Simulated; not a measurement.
A short molecular-dynamics run on AsMe3 (C₃H₉As).

```yaml
crystal:
  periodic: [false, false, false]
  atoms:
    - {symbol: As, position_ang: [0.003058, 0.002678, 1.048863]}
    - {symbol: C, position_ang: [1.713080, -0.007332, 0.042425]}
    - {symbol: H, position_ang: [2.301683, 0.882385, 0.313166]}
    - {symbol: H, position_ang: [1.540723, -0.009074, -1.045308]}
    - {symbol: H, position_ang: [2.293649, -0.901058, 0.317280]}
    - {symbol: C, position_ang: [-0.849892, 1.487261, 0.046096]}
    - {symbol: H, position_ang: [-0.769419, 1.337362, -1.041995]}
    - {symbol: H, position_ang: [-0.364344, 2.437268, 0.316432]}
    - {symbol: H, position_ang: [-1.912893, 1.552551, 0.323801]}
    - {symbol: C, position_ang: [-0.862774, -1.479567, 0.053712]}
    - {symbol: H, position_ang: [-1.926430, -1.533811, 0.331291]}
    - {symbol: H, position_ang: [-0.385890, -2.432428, 0.329371]}
    - {symbol: H, position_ang: [-0.780540, -1.336246, -1.035134]}
basis:
  gaussian: {orbitals: def2-SVP}
hamiltonian: {xc: {name: r2SCAN}, dispersion: d4}
md: {timestep: 0.5 fs, n_steps: 20, ensemble: nve, temperature: 700, initial_velocities: maxwell_boltzmann, seed: 286}
scf: {omitted_lower_state_checks: [starts]}
```

```sh
$ dft run in.yaml --threads 2 --pin off --events-out ev --progress --plain --max-ram 4352MiB
```

```
step  time (fs)  potential energy (eV)  kinetic (eV)  T (K)  conserved (eV)
   0        0.0            -64087.3616        0.9953    700     -64086.3663
   1        0.5            -64087.3422        0.9763    687     -64086.3659
   2        1.0            -64087.2865        0.9217    648     -64086.3648
   3        1.5            -64087.2119        0.8486    597     -64086.3633
   4        2.0            -64087.1416        0.7796    548     -64086.3620
   5        2.5            -64087.0951        0.7336    516     -64086.3615
   6        3.0            -64087.0799        0.7179    505     -64086.3620
   7        3.5            -64087.0890        0.7259    511     -64086.3631
   8        4.0            -64087.1055        0.7412    521     -64086.3643
   9        4.5            -64087.1109        0.7459    525     -64086.3650
  10        5.0            -64087.0931        0.7279    512     -64086.3652
  11        5.5            -64087.0490        0.6841    481     -64086.3648
  12        6.0            -64086.9840        0.6199    436     -64086.3641
  13        6.5            -64086.9099        0.5467    384     -64086.3632
  14        7.0            -64086.8412        0.4789    337     -64086.3623
  15        7.5            -64086.7922        0.4306    303     -64086.3616
  16        8.0            -64086.7731        0.4116    290     -64086.3614
  17        8.5            -64086.7868        0.4250    299     -64086.3618
  18        9.0            -64086.8276        0.4650    327     -64086.3627
  19        9.5            -64086.8821        0.5183    365     -64086.3638
  20       10.0            -64086.9327        0.5679    399     -64086.3649
```

Velocities are drawn at the set temperature; a run this short doesn't reach equilibrium.

Frames (Å, forces in eV/Å):

```xyz
13
time=0.0 fs
As    0.003    0.003    1.049    0.000   -0.001   -0.222
C     1.713   -0.007    0.042   -0.156    0.001    0.067
H     2.302    0.882    0.313   -0.003   -0.001    0.008
H     1.541   -0.009   -1.045   -0.011    0.000   -0.007
H     2.294   -0.901    0.317   -0.003    0.001    0.008
C    -0.850    1.487    0.046    0.078   -0.135    0.066
H    -0.769    1.337   -1.042    0.005   -0.009   -0.007
H    -0.364    2.437    0.316    0.001   -0.004    0.008
H    -1.913    1.553    0.324    0.003   -0.002    0.007
C    -0.863   -1.480    0.054    0.079    0.135    0.065
H    -1.926   -1.534    0.331    0.003    0.002    0.007
H    -0.386   -2.432    0.329    0.001    0.004    0.007
H    -0.781   -1.336   -1.035    0.005    0.009   -0.007
13
time=0.5 fs
As    0.002    0.003    1.047    0.093   -0.007   -0.243
C     1.716   -0.007    0.043   -0.685    0.103   -0.030
H     2.298    0.861    0.340    0.243    0.439    0.057
H     1.555   -0.002   -1.043   -0.044    0.065   -0.106
H     2.287   -0.886    0.308    0.309   -0.588    0.190
C    -0.848    1.481    0.048    0.052    0.433    0.527
H    -0.785    1.350   -1.033    0.083   -0.097   -0.360
H    -0.364    2.446    0.325   -0.178   -0.395   -0.105
H    -1.912    1.547    0.333    0.079   -0.006    0.006
C    -0.862   -1.476    0.057    0.174    0.279   -0.182
H    -1.917   -1.526    0.338   -0.260   -0.011    0.082
H    -0.389   -2.419    0.351    0.082   -0.178   -0.023
H    -0.792   -1.341   -1.039    0.052   -0.038    0.186
13
time=1.0 fs
As    0.002    0.003    1.045    0.188   -0.014   -0.261
C     1.719   -0.006    0.044   -1.202    0.248   -0.142
H     2.295    0.841    0.366    0.473    0.843    0.117
H     1.570    0.005   -1.040   -0.072    0.133   -0.194
H     2.281   -0.873    0.299    0.624   -1.186    0.366
C    -0.846    1.475    0.049    0.009    0.932    0.941
H    -0.801    1.362   -1.026    0.148   -0.170   -0.683
H    -0.364    2.455    0.333   -0.323   -0.729   -0.202
H    -1.910    1.541    0.342    0.149   -0.009    0.005
C    -0.862   -1.473    0.061    0.260    0.394   -0.411
H    -1.909   -1.519    0.345   -0.507   -0.022    0.152
H    -0.391   -2.406    0.373    0.154   -0.341   -0.053
H    -0.803   -1.346   -1.043    0.101   -0.080    0.364
13
time=1.5 fs
As    0.001    0.003    1.043    0.284   -0.021   -0.276
C     1.721   -0.005    0.045   -1.628    0.408   -0.232
H     2.293    0.823    0.393    0.653    1.160    0.168
H     1.584    0.012   -1.038   -0.093    0.201   -0.264
H     2.276   -0.863    0.291    0.893   -1.714    0.511
C    -0.844    1.469    0.051   -0.050    1.346    1.260
H    -0.816    1.374   -1.019    0.199   -0.228   -0.934
H    -0.365    2.461    0.341   -0.426   -0.991   -0.279
H    -1.909    1.535    0.352    0.205   -0.013    0.005
C    -0.861   -1.470    0.064    0.319    0.464   -0.597
H    -1.902   -1.511    0.352   -0.714   -0.029    0.213
H    -0.393   -2.394    0.394    0.207   -0.471   -0.088
H    -0.814   -1.352   -1.045    0.151   -0.114    0.513
13
time=2.0 fs
As    0.000    0.002    1.041    0.382   -0.030   -0.286
C     1.724   -0.004    0.046   -1.885    0.543   -0.261
H     2.293    0.808    0.421    0.757    1.349    0.186
H     1.598    0.020   -1.037   -0.107    0.267   -0.311
H     2.273   -0.857    0.284    1.065   -2.085    0.604
C    -0.842    1.464    0.053   -0.123    1.668    1.443
H    -0.830    1.386   -1.015    0.238   -0.269   -1.076
H    -0.366    2.465    0.348   -0.489   -1.173   -0.333
H    -1.906    1.529    0.361    0.245   -0.016    0.007
C    -0.861   -1.467    0.068    0.335    0.477   -0.718
H    -1.897   -1.504    0.359   -0.856   -0.033    0.255
H    -0.395   -2.383    0.416    0.237   -0.557   -0.132
H    -0.825   -1.357   -1.047    0.202   -0.141    0.623
13
time=2.5 fs
As    0.000    0.002    1.039    0.479   -0.040   -0.290
C     1.726   -0.004    0.047   -1.915    0.607   -0.195
H     2.294    0.796    0.449    0.767    1.385    0.149
H     1.612    0.029   -1.036   -0.115    0.327   -0.331
H     2.273   -0.855    0.278    1.100   -2.229    0.628
C    -0.839    1.459    0.056   -0.209    1.898    1.466
H    -0.844    1.396   -1.014    0.269   -0.297   -1.088
H    -0.369    2.466    0.355   -0.510   -1.274   -0.363
H    -1.903    1.523    0.370    0.264   -0.020    0.010
C    -0.860   -1.463    0.071    0.296    0.427   -0.758
H    -1.893   -1.497    0.368   -0.915   -0.035    0.274
H    -0.396   -2.374    0.437    0.238   -0.592   -0.189
H    -0.835   -1.363   -1.047    0.251   -0.159    0.688
13
time=3.0 fs
As   -0.001    0.002    1.037    0.575   -0.050   -0.289
C     1.727   -0.003    0.047   -1.704    0.570   -0.026
H     2.297    0.788    0.477    0.686    1.275    0.045
H     1.626    0.038   -1.037   -0.116    0.378   -0.319
H     2.276   -0.860    0.274    0.985   -2.118    0.581
C    -0.837    1.454    0.059   -0.311    2.041    1.331
H    -0.858    1.406   -1.015    0.296   -0.317   -0.968
H    -0.373    2.465    0.360   -0.493   -1.294   -0.370
H    -1.900    1.516    0.380    0.261   -0.023    0.015
C    -0.859   -1.460    0.074    0.197    0.317   -0.709
H    -1.892   -1.489    0.377   -0.885   -0.035    0.265
H    -0.396   -2.365    0.457    0.213   -0.578   -0.261
H    -0.845   -1.369   -1.045    0.297   -0.168    0.704
13
time=3.5 fs
As   -0.002    0.002    1.035    0.671   -0.060   -0.280
C     1.728   -0.001    0.048   -1.291    0.433    0.228
H     2.302    0.782    0.505    0.529    1.049   -0.121
H     1.639    0.048   -1.038   -0.113    0.417   -0.276
H     2.281   -0.869    0.272    0.740   -1.780    0.477
C    -0.835    1.449    0.062   -0.429    2.102    1.057
H    -0.870    1.416   -1.019    0.322   -0.334   -0.738
H    -0.379    2.460    0.365   -0.438   -1.232   -0.353
H    -1.896    1.510    0.389    0.237   -0.027    0.020
C    -0.858   -1.456    0.077    0.042    0.155   -0.571
H    -1.893   -1.482    0.386   -0.771   -0.034    0.231
H    -0.396   -2.358    0.477    0.163   -0.520   -0.346
H    -0.854   -1.376   -1.041    0.338   -0.169    0.670
13
time=4.0 fs
As   -0.002    0.002    1.033    0.765   -0.070   -0.265
C     1.729    0.000    0.049   -0.750    0.222    0.529
H     2.309    0.779    0.533    0.326    0.750   -0.333
H     1.652    0.059   -1.039   -0.106    0.442   -0.200
H     2.288   -0.882    0.270    0.412   -1.286    0.337
C    -0.834    1.445    0.065   -0.566    2.082    0.683
H    -0.882    1.424   -1.024    0.351   -0.352   -0.435
H    -0.385    2.452    0.368   -0.347   -1.089   -0.312
H    -1.891    1.504    0.399    0.193   -0.030    0.027
C    -0.858   -1.453    0.080   -0.157   -0.044   -0.354
H    -1.896   -1.475    0.396   -0.590   -0.034    0.173
H    -0.396   -2.353    0.496    0.094   -0.429   -0.440
H    -0.862   -1.383   -1.036    0.373   -0.164    0.589
13
time=5.0 fs
As   -0.003    0.002    1.029    0.952   -0.085   -0.214
C     1.731    0.002    0.051    0.399   -0.264    1.101
H     2.323    0.778    0.586   -0.103    0.114   -0.797
H     1.677    0.085   -1.044   -0.091    0.447    0.030
H     2.303   -0.917    0.269   -0.286   -0.157    0.041
C    -0.830    1.439    0.072   -0.896    1.804   -0.201
H    -0.904    1.439   -1.037    0.412   -0.393    0.233
H    -0.400    2.429    0.374   -0.066   -0.562   -0.160
H    -1.881    1.491    0.418    0.059   -0.035    0.038
C    -0.856   -1.446    0.085   -0.612   -0.490    0.244
H    -1.905   -1.461    0.417   -0.121   -0.038    0.014
H    -0.395   -2.345    0.531   -0.065   -0.202   -0.633
H    -0.875   -1.398   -1.022    0.419   -0.139    0.304
13
time=5.5 fs
As   -0.004    0.002    1.027    1.044   -0.089   -0.179
C     1.731    0.004    0.052    0.889   -0.477    1.311
H     2.330    0.778    0.610   -0.287   -0.159   -1.004
H     1.690    0.099   -1.046   -0.086    0.428    0.170
H     2.311   -0.935    0.269   -0.581    0.350   -0.084
C    -0.829    1.436    0.075   -1.085    1.555   -0.638
H    -0.913    1.444   -1.043    0.441   -0.415    0.530
H    -0.408    2.415    0.376    0.114   -0.193   -0.053
H    -1.875    1.485    0.427   -0.021   -0.036    0.042
C    -0.856   -1.442    0.088   -0.833   -0.705    0.577
H    -1.911   -1.454    0.428    0.116   -0.043   -0.072
H    -0.394   -2.341    0.546   -0.141   -0.093   -0.718
H    -0.881   -1.407   -1.014    0.429   -0.123    0.119
13
time=6.0 fs
As   -0.004    0.002    1.025    1.135   -0.089   -0.138
C     1.732    0.005    0.053    1.282   -0.649    1.453
H     2.336    0.777    0.631   -0.432   -0.381   -1.175
H     1.702    0.115   -1.048   -0.085    0.396    0.313
H     2.316   -0.953    0.269   -0.815    0.775   -0.185
C    -0.828    1.433    0.078   -1.280    1.251   -1.033
H    -0.921    1.449   -1.048    0.465   -0.435    0.774
H    -0.415    2.401    0.378    0.310    0.223    0.068
H    -1.870    1.478    0.437   -0.103   -0.035    0.043
C    -0.855   -1.439    0.091   -1.030   -0.900    0.896
H    -1.916   -1.448    0.439    0.329   -0.049   -0.155
H    -0.394   -2.338    0.560   -0.206   -0.002   -0.787
H    -0.885   -1.415   -1.005    0.430   -0.106   -0.074
13
time=6.5 fs
As   -0.005    0.002    1.023    1.225   -0.086   -0.091
C     1.734    0.006    0.055    1.572   -0.778    1.527
H     2.341    0.776    0.650   -0.536   -0.544   -1.299
H     1.714    0.131   -1.049   -0.089    0.353    0.450
H     2.320   -0.969    0.268   -0.985    1.107   -0.262
C    -0.827    1.431    0.081   -1.470    0.925   -1.364
H    -0.928    1.453   -1.051    0.483   -0.452    0.952
H    -0.422    2.387    0.380    0.505    0.650    0.193
H    -1.864    1.472    0.447   -0.180   -0.033    0.041
C    -0.855   -1.436    0.094   -1.195   -1.064    1.174
H    -1.920   -1.441    0.449    0.502   -0.056   -0.228
H    -0.394   -2.335    0.571   -0.256    0.066   -0.835
H    -0.888   -1.424   -0.997    0.425   -0.088   -0.258
13
time=7.0 fs
As   -0.005    0.002    1.021    1.313   -0.078   -0.040
C     1.735    0.007    0.057    1.758   -0.866    1.539
H     2.345    0.773    0.666   -0.596   -0.648   -1.373
H     1.725    0.148   -1.049   -0.098    0.302    0.572
H     2.322   -0.982    0.267   -1.093    1.344   -0.315
C    -0.826    1.429    0.084   -1.639    0.622   -1.608
H    -0.934    1.456   -1.052    0.492   -0.464    1.057
H    -0.428    2.375    0.382    0.679    1.042    0.309
H    -1.859    1.465    0.457   -0.246   -0.027    0.034
C    -0.855   -1.433    0.097   -1.322   -1.195    1.384
H    -1.923   -1.435    0.459    0.627   -0.065   -0.288
H    -0.395   -2.332    0.581   -0.288    0.103   -0.857
H    -0.890   -1.433   -0.989    0.413   -0.071   -0.415
13
time=7.5 fs
As   -0.005    0.002    1.019    1.401   -0.066    0.018
C     1.737    0.007    0.060    1.845   -0.918    1.497
H     2.348    0.769    0.678   -0.611   -0.694   -1.393
H     1.737    0.166   -1.048   -0.112    0.246    0.671
H     2.321   -0.992    0.265   -1.143    1.491   -0.346
C    -0.826    1.427    0.087   -1.767    0.392   -1.744
H    -0.939    1.457   -1.050    0.491   -0.469    1.087
H    -0.432    2.365    0.386    0.809    1.343    0.397
H    -1.855    1.458    0.467   -0.298   -0.018    0.022
C    -0.855   -1.430    0.101   -1.409   -1.289    1.503
H    -1.925   -1.428    0.468    0.697   -0.074   -0.332
H    -0.397   -2.328    0.588   -0.300    0.107   -0.853
H    -0.891   -1.442   -0.983    0.396   -0.052   -0.527
13
time=8.0 fs
As   -0.006    0.002    1.017    1.488   -0.049    0.080
C     1.739    0.008    0.062    1.836   -0.937    1.408
H     2.349    0.763    0.687   -0.583   -0.683   -1.358
H     1.748    0.185   -1.045   -0.131    0.185    0.740
H     2.317   -0.999    0.262   -1.138    1.549   -0.359
C    -0.826    1.425    0.089   -1.836    0.284   -1.754
H    -0.942    1.458   -1.045    0.480   -0.468    1.040
H    -0.434    2.359    0.390    0.874    1.506    0.443
H    -1.852    1.452    0.477   -0.330   -0.004    0.004
C    -0.856   -1.428    0.105   -1.455   -1.347    1.516
H    -1.925   -1.422    0.476    0.711   -0.083   -0.359
H    -0.399   -2.325    0.594   -0.292    0.079   -0.821
H    -0.892   -1.451   -0.977    0.376   -0.031   -0.580
13
time=8.5 fs
As   -0.006    0.002    1.015    1.573   -0.028    0.147
C     1.742    0.008    0.065    1.732   -0.925    1.275
H     2.349    0.756    0.693   -0.511   -0.616   -1.265
H     1.759    0.204   -1.040   -0.153    0.124    0.775
H     2.310   -1.001    0.258   -1.083    1.519   -0.354
C    -0.826    1.424    0.090   -1.837    0.324   -1.627
H    -0.944    1.457   -1.038    0.459   -0.461    0.916
H    -0.434    2.356    0.395    0.864    1.502    0.435
H    -1.849    1.445    0.487   -0.342    0.015   -0.021
C    -0.857   -1.426    0.109   -1.458   -1.373    1.417
H    -1.923   -1.416    0.483    0.668   -0.092   -0.368
H    -0.402   -2.321    0.598   -0.264    0.017   -0.762
H    -0.891   -1.460   -0.973    0.353   -0.007   -0.569
13
time=9.0 fs
As   -0.006    0.001    1.013    1.656   -0.003    0.219
C     1.745    0.008    0.069    1.533   -0.881    1.101
H     2.347    0.747    0.696   -0.394   -0.494   -1.114
H     1.769    0.223   -1.033   -0.178    0.063    0.774
H     2.301   -1.001    0.253   -0.976    1.398   -0.333
C    -0.827    1.422    0.092   -1.770    0.509   -1.361
H    -0.946    1.455   -1.029    0.426   -0.445    0.714
H    -0.432    2.356    0.402    0.779    1.334    0.373
H    -1.847    1.438    0.498   -0.333    0.039   -0.053
C    -0.858   -1.424    0.114   -1.418   -1.371    1.212
H    -1.920   -1.411    0.490    0.568   -0.100   -0.358
H    -0.406   -2.317    0.599   -0.219   -0.073   -0.678
H    -0.889   -1.470   -0.970    0.327    0.023   -0.497
13
time=10.0 fs
As   -0.007    0.001    1.009    1.814    0.058    0.378
C     1.752    0.008    0.076    0.846   -0.668    0.639
H     2.342    0.726    0.694   -0.031   -0.093   -0.640
H     1.789    0.262   -1.015   -0.234   -0.046    0.661
H     2.276   -0.989    0.242   -0.610    0.858   -0.246
C    -0.829    1.419    0.094   -1.483    1.170   -0.482
H    -0.945    1.449   -1.006    0.331   -0.394    0.109
H    -0.423    2.367    0.417    0.445    0.651    0.126
H    -1.845    1.425    0.517   -0.263    0.098   -0.138
C    -0.861   -1.421    0.123   -1.206   -1.306    0.548
H    -1.909   -1.400    0.500    0.216   -0.113   -0.284
H    -0.415   -2.309    0.598   -0.091   -0.316   -0.455
H    -0.884   -1.488   -0.968    0.264    0.100   -0.215
```

Hardware: 2 threads of Intel Xeon Platinum 8375C on a shared host. Wall time 65 s.
